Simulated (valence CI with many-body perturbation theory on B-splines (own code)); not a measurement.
**Level structure of Rn⁵⁺**

Computed by relativistic CI+MBPT: three valence electrons over a frozen Dirac-Fock core [Xe] 4f14 5d10, a basis of 9 s, 9 p, 8 d, 6 f, 3 g, 1 h functions for each j, with the one-electron correlation potential Σ1, the two-electron term Σ2, the three-electron term Σ3, Breit, model QED; selected CI, second order for the rest, scaled by the run's own slope (own B-spline code, finite nucleus).

With an open or low-lying f shell, different configurations can be misplaced against each other by up to about 5,000 cm⁻¹. No measured spectrum was set against this ion. As an estimate, levels hold to about 250 cm⁻¹ or 0.2 % of their energy and the worst to 1 %, as in measured heavy ions of charge 2 to 7; those with d or f electrons hold less well. The list stops below the first excitations out of the core.

Levels 1 to 18 of 18, with energies above the lowest level, (6s^2 6p1/2) J=1/2. "Leading %" is the weight of the configuration and term that name the level; weights of strongly mixed levels are sums over their largest components and can fall short, so below about 35 % the name and the second component can differ from the true leading terms, or belong to a minority configuration. In the jj column 3d3/2^4 stands for four electrons in 3d with j = 3/2. Lifetimes count E1, E2, E3, M1 and M2 decay at the calculated energies, and are blank where another channel may lead or the interval is too uncertain; long ones can be off by a factor of two.

```csv
No.,Configuration,Term,J,E (cm⁻¹),Leading %,Lifetime,Leading jj
1,6s2.6p,2P°,1/2,0.0,99,,6s^2 6p1/2 (99 %)
2,6s2.6p,2P°,3/2,44881,98,1.15 ms,6s^2 6p3/2 (98 %)
3,6s.6p2,4P,1/2,105480,76,2.07 ns,6s 6p1/2^2 (87 %)
4,6s.6p2,4P,3/2,136510,94,20.5 ns,6s 6p1/2 6p3/2 (97 %)
5,6s.6p2,4P,5/2,146680,55,4.82 ns,6s 6p1/2 6p3/2 (91 %)
6,6s.6p2,2D,3/2,160420,71,308 ps,6s 6p1/2 6p3/2 (84 %)
7,6s.6p2,2P,1/2,168540,73,75.2 ps,6s 6p1/2 6p3/2 (85 %)
8,6s.6p2,4P,5/2,185950,38,11.0 ns,6s 6p3/2^2 (71 %)
9,6s2.6d,2D,3/2,195440,83,50.1 ps,6s^2 6d3/2 (83 %)
10,5f.6s2,2F°,5/2,200220,98,40.3 ns,5f5/2 6s^2 (98 %)
11,5f.6s2,2F°,7/2,201320,97,41.2 ns,5f7/2 6s^2 (97 %)
12,6s2.6d,2D,5/2,206520,68,66.9 ps,6s^2 6d5/2 (68 %)
13,6s.6p2,2S,1/2,213820,48,336 ps,6s 6p3/2^2 (64 %)
14,6s.6p2,2P,3/2,217500,69,55.6 ps,6s 6p3/2^2 (87 %)
15,6s2.7s,2S,1/2,220350,67,48.0 ps,6s^2 7s (67 %)
16,6s2.7p,2P°,1/2,259270,97,515 ps,6s^2 7p1/2 (97 %)
17,6p3,2P°,3/2,271290,26,260 ps,6p1/2^2 6p3/2 (66 %)
18,6s2.7p,2P°,3/2,274290,82,251 ps,6s^2 7p3/2 (82 %)
```

The ionisation energy to 6s2 1S_0 of the next ion comes out as 65.111 eV (NIST: 64 ± 2 eV (theoretical)). All 18 levels together are meant to be complete up to 286290 cm⁻¹.

Timing: the calculation behind this needed 1.8 min on one thread of Arm Neoverse V1. The host was shared, so the time is rough.
